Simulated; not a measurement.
# Match the barriers

Saddle point of C$_{2}$H$_{6}$BClO, closed shell (C₂H₆BClO ([CH3][O][B]([CH3])[Cl]) → C₂H₅BO ([CH3][B]1[CH2][O]1) + HCl; bonds formed: B1–C4, Cl2–H5; bonds broken: B1–Cl2, C4–H5), PBE0-D4/def2-TZVP structure:

```
11
angstrom
B -0.3437 -0.0274 -0.0645
Cl 0.6764 -0.0327 -2.1772
O -1.2493 0.9540 0.0803
C 0.0954 1.4904 0.2493
H 0.8240 0.6774 -0.8564
C -0.1813 -1.4953 0.3929
H 0.2936 2.3087 -0.4399
H 0.3593 1.7086 1.2818
H -0.8677 -2.1392 -0.1619
H 0.8300 -1.8704 0.2417
H -0.4367 -1.5740 1.4539
```

Basis: def2-TZVPP, with def2-QZVPP for the basis limit; cores frozen in the correlated methods. Extrapolation: Hartree–Fock as exp(−7.88 √X), correlation as X^−2.97. Four methods, as single points on the PBE0-D4 structures, gave these electronic barriers from the start structure: 255.2, 291.2, 339.1, 389.1 kJ/mol.

The methods were, in alphabetical order, BHLYP-D4, HF, PBE0-D4, SPW92. Which gave which? (Judge from chemistry; the calculation decides.)

By the calculation: SPW92 255.2; PBE0-D4 291.2; BHLYP-D4 339.1; HF 389.1 kJ/mol. For comparison, CCSD(T) at an estimated basis limit (MP2 extrapolated from triple and quadruple zeta, plus CCSD(T) − MP2 in triple zeta) gives 313.4 kJ/mol.

No T1 diagnostic of these runs exceeds 0.014.

Labels in which every atom is bracketed show which atoms are joined, not bond orders.

For scale, one of the runs: CCSD(T)/def2-TZVPP, 250 basis functions, launched by `dft run in.yaml --threads 4 --pin off --events-out ev --progress --plain --max-ram 9574MiB`. The run took 3.3 min on 4 CPU threads of an Intel Xeon (shared host), with 5.5 GiB of host memory at its peak.
